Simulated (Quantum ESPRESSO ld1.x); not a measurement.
Task: All-electron atom: Cf I in [Xe] 4f14 5d10 5f11 6s1 6p6 7s2 (not the ground configuration). Method: Dirac Kohn-Sham, relativistic LDA (MacDonald-Vosko exchange, VWN5 correlation), spin-unpolarised, spherical densities, point nucleus; open shells are shared between the two j in proportion to 2j + 1; computed with ld1.x of Quantum ESPRESSO 7.5.

Spin-orbit splittings of the eigenvalues, e(l+1/2) - e(l-1/2), with zeta = 2 splitting/(2l+1) and mean radii in bohr:

shell  occ.  splitting (eV)  zeta (eV)  <r> j=l-1/2  <r> j=l+1/2
2p        6            5184       3456      0.04123      0.05225
3p        6            1216      810.9       0.1254       0.1452
3d       10           238.6      95.45       0.1246       0.1303
4p        6           327.7      218.4       0.2868       0.3249
4d       10           59.09      23.64       0.3188       0.3299
4f       14           16.27      4.648       0.3134       0.3187
5p        6           83.78      55.86       0.6102       0.6913
5d       10           12.47      4.989       0.7596       0.7878
5f       11           1.589     0.4541        1.190        1.246
6p        6           12.76      8.507        1.467        1.749
6d        0               ?          ?        3.448        3.881
7p        0          0.6129     0.4086        5.322        6.481

Estimate the 6d splitting.

Result: 0.4373 eV (zeta = 0.1749 eV).

Cost: the run behind this needed 0.91 s of wall time on one thread (processor not recorded).
